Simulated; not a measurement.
Reaction (β-hydride elimination): `COB(Br)C(C)C` → `COBBr` + propene

Isolated molecules relaxed with PBE0-D4/def2-TZVP; ΔE leaves out vibrations. CCSD(T)/CBS adds triple-zeta CCSD(T) − MP2 to the extrapolated MP2 energy (def2 sets, frozen cores). Functionals use def2-TZVPP. For Br outer-core shells are correlated without core-valence functions, which leaves a few kJ/mol of doubt a bond. Scalar relativity is left out up to krypton. Each species was taken in one conformer, which may not be the lowest.

Question: Is it downhill or uphill in electronic energy at CCSD(T)/CBS, and by how much? (An estimate is asked.)

Answer: The calculation gave: Uphill: ΔE = +31.5 kcal/mol.

Question: What do these levels give: revPBE-D4, PBE0-D4, ωB97M-V, PBE0, CCSD/def2-SVP, CCSD/def2-TZVPP? (An estimate is asked.)

Answer: The calculation gave: revPBE-D4 31.8, PBE0-D4 34.5, ωB97M-V 32.0, PBE0 31.0, CCSD/def2-SVP 31.5, CCSD/def2-TZVPP 30.3 kcal/mol.

Largest T1 diagnostic among the species: 0.011.

Leaving LDA and LC-ωPBE aside and taking each functional with its dispersion term where it has one, the values, not all of them listed here, spread over 8.6 kcal/mol, from BLYP-D4 to PBE-QIDH. LDA lies +12.5 kcal/mol from PBE without D4. In def2-TZVPP, CCSD(T) changes the Hartree–Fock value by +10.3 kcal/mol (the triples alone add +0.8 kcal/mol) and MP2 changes it by +13.3 kcal/mol. The D4 term adds +6.1 kcal/mol with B3LYP and +3.5 kcal/mol with PBE0; it sums over pairs of atoms, weighted by their polarisabilities, and B3LYP, whose exchange is more repulsive, gets the larger term.

B3LYP here is the variant with VWN-RPA as its local correlation; programs differ in this.

Wall-clock times of runs on species here (8 to 17 atoms): BLYP-D4/def2-TZVPP single point (3 runs), 0.85 to 14 s each on 2 threads, plus one NVIDIA H100 GPU for one of the runs; PBE0-D4/def2-TZVP vibrational analysis (2 runs), 38 to 51 s each on 2 threads. The processor wasn't recorded. Some GPUs were shared, so the times are rough. The program was a development build.
